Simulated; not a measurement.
Species: 3-methoxyprop-1-en-2-ylsilane, C4H10OSi, charge 0, multiplicity 1. 
Structure (B3LYP-D3(BJ)/def2-TZVP minimum search):
SMILES: [SiH3]C(COC)=C
```xyz
16

C     -0.6806     1.6214     0.3121
C     -0.6244     0.3056     0.1075
Si    -2.1877    -0.7213     0.1055
C      0.6760    -0.4085    -0.1281
O      1.7711     0.4764    -0.1016
C      3.0036    -0.1730    -0.3208
H      0.2147     2.2308     0.3165
H     -1.6234     2.1272     0.4811
H     -3.3478     0.1633     0.3531
H     -2.3602    -1.4134    -1.1966
H     -2.1295    -1.7693     1.1554
H      0.8067    -1.1920     0.6362
H      0.6366    -0.9295    -1.0987
H      3.2018    -0.9282     0.4506
H      3.7818     0.5874    -0.2821
H      3.0298    -0.6629    -1.3026
```
Charge 0, spin multiplicity 1.

Basis-set convergence of Hartree-Fock and CCSD correlation energies (hartree) with the program. Correlated levels leave the core frozen unless marked. Spin-orbit coupling is left out. Non-relativistic.

```json
[
 {"basis": "cc-pV(D+d)Z", "functions": "143", "E(HF)": "-521.06362", "E(corr, CCSD)": "-0.91290"},
 {"basis": "cc-pV(T+d)Z", "functions": "329", "E(HF)": "-521.14469", "E(corr, CCSD)": "-1.09619"},
 {"basis": "cc-pV(Q+d)Z", "functions": "639", "E(HF)": "-521.16427", "E(corr, CCSD)": "-1.15411"}
]
```

Extrapolating the two largest sets (X = 3 and 4) as X^-3: E(corr) = (64·(-1.15411) - 27·(-1.09619))/37 = -1.1964 Eh, an estimate of the basis-set limit. The largest set recovers 96.5 % of it, the smallest 76.3 %.
